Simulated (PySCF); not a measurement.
# Electronic absorption of (NaMe)2 ring

(NaMe)2 ring, C2H6Na2.
Structure used (PBE0-D3(BJ)/def2-SVP), in Å, numbered top down from 1:
```xyz
10
C2H6Na2 angstrom
Na    -1.3258    0.0181   -0.0715
C     -0.1122    0.0608    2.0753
Na     1.3290   -0.0678    0.0723
C      0.1122   -0.0561   -2.0755
H     -0.2479    1.0851    2.4825
H     -0.9397   -0.5255    2.5321
H      0.7729   -0.3233    2.6297
H      0.9600   -0.6342   -2.5050
H     -0.7592   -0.5054   -2.6014
H      0.2108    0.9483   -2.5384
```

Level of theory: PySCF, TDDFT wB97X-D/def2-SVPD, vertical, gas phase, core orbitals frozen in the response.

Predict the UV-vis stick spectrum at this level.

```json
{"state": "S1", "E (eV)": "3.73", "ν̃ (cm⁻¹)": "30080", "f": "0.096", "main configurations (H = HOMO, L = LUMO)": "H→L/L+1 (≥83%), H→L+6 (8%)"}
{"state": "S2", "E (eV)": "3.89", "ν̃ (cm⁻¹)": "31380", "f": "0.0000", "main configurations (H = HOMO, L = LUMO)": "H→L/L+1 (≥78%), H→L+7 (18%)"}
{"state": "S3", "E (eV)": "4.30", "ν̃ (cm⁻¹)": "34690", "f": "0.0001", "main configurations (H = HOMO, L = LUMO)": "H-1→L/L+1 (≥52%), H→L+3 (34%), H-1→L+6 (8%)"}
{"state": "S4", "E (eV)": "4.32", "ν̃ (cm⁻¹)": "34870", "f": "0.0002", "main configurations (H = HOMO, L = LUMO)": "H→L+2 (86%), H→L+8 (11%)"}
{"state": "S5", "E (eV)": "4.73", "ν̃ (cm⁻¹)": "38190", "f": "0.050", "main configurations (H = HOMO, L = LUMO)": "H-1→L/L+1 (≥68%), H→L+5 (14%), H-1→L+7 (14%)"}
{"state": "S6", "E (eV)": "5.09", "ν̃ (cm⁻¹)": "41030", "f": "0.0002", "main configurations (H = HOMO, L = LUMO)": "H→L+4 (91%)"}
{"state": "S7", "E (eV)": "5.19", "ν̃ (cm⁻¹)": "41820", "f": "0.059", "main configurations (H = HOMO, L = LUMO)": "H→L+6 (72%), H→L/L+1 (≥10%)"}
{"state": "S8", "E (eV)": "5.19", "ν̃ (cm⁻¹)": "41840", "f": "0.0004", "main configurations (H = HOMO, L = LUMO)": "H→L+3 (57%), H-1→L/L+1 (≥37%)"}
{"state": "S9", "E (eV)": "5.24", "ν̃ (cm⁻¹)": "42300", "f": "0.083", "main configurations (H = HOMO, L = LUMO)": "H-1→L+2 (88%), H-1→L+8 (9%)"}
{"state": "S10", "E (eV)": "5.61", "ν̃ (cm⁻¹)": "45230", "f": "0.036", "main configurations (H = HOMO, L = LUMO)": "H→L+5 (80%), H-1→L/L+1 (≥11%)"}
```

Triplets, Tamm–Dancoff:

```tsv
state	E (eV)	λ (nm)	main configurations (H = HOMO, L = LUMO)
T1	3.44	360.7	H→L/L+1 (≥79%), H→L+6 (13%)
T2	3.89	319.0	H→L/L+1 (≥79%), H→L+7 (17%)
T3	4.15	298.5	H-1→L/L+1 (≥54%), H→L+3 (30%), H-1→L+6 (9%)
T4	4.32	286.8	H→L+2 (87%), H→L+8 (10%)
```

The lowest singlet lies at 3.73 eV (332 nm, ultraviolet) and is of moderate strength; its leading configuration is HOMO→LUMO/LUMO+1 (≥83%). The lowest level is also the most intense of those listed (f = 0.096). S7/S8 lie within about 0.01 eV of each other. Löwdin shares by element: HOMO carbon 62%, sodium 11% (atoms not listed hold the other 28%); LUMO (one of a set within 0.03 eV) sodium 99%. Of the 10 states listed, 5 reach f = 0.01 and 5 stay under 0.0005. The oscillator strengths of these states sum to 0.325; summed over the whole spectrum of an exact calculation they would give the number of electrons, 40 (Thomas–Reiche–Kuhn). Weighted by f, the mean energy of these states is 4.75 eV. All these states lie below the vertical ionisation energy of 6.76 eV (ΔSCF). Orbitals of the list HOMO-3 to LUMO+2 that lie within 0.01 eV of each other are written together with a slash and their weights summed (≥ marks a lower bound); for degenerate orbitals outside that list single weights are arbitrary. Singlets were solved by full linear response, triplets in the Tamm–Dancoff approximation.

Cost: the TDDFT wB97X-D/def2-SVPD run behind this (10 atoms in its input) took 26 s of wall time on one thread (processor not recorded).
